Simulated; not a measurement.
Values are calculated unless marked as measured or tabulated.
Rf3+, configuration [Rn] 5f14 7s1. Code: a radial shooting solver on a logarithmic mesh with Libxc functionals. Model: Dirac Kohn-Sham, exchange-only LDA, spin-unpolarised, spherical densities, finite nucleus; Fermi nuclear charge, rms radius 5.95 fm (estimated from 0.836 A^(1/3) + 0.57 fm).

Spin-orbit splittings of the eigenvalues, e(l+1/2) - e(l-1/2), with zeta = 2 splitting/(2l+1) and mean radii in bohr:

shell  occ.  splitting (eV)  zeta (eV)  <r> j=l-1/2  <r> j=l+1/2
2p        6            7184       4789      0.03663      0.04864
3p        6            1707       1138       0.1130       0.1345
3d       10           317.4      126.9       0.1151       0.1211
4p        6           471.7      314.5       0.2576       0.2979
4d       10           81.63      32.65       0.2905       0.3018
4f       14           23.20      6.629       0.2827       0.2880
5p        6           127.2      84.79       0.5386       0.6224
5d       10           18.56      7.423       0.6731       0.7010
5f       14           3.004     0.8584       0.9246       0.9530
6p        6           20.94      13.96        1.253        1.510

The calculation behind this took 0.18 s (wall time) on one thread (processor not recorded).
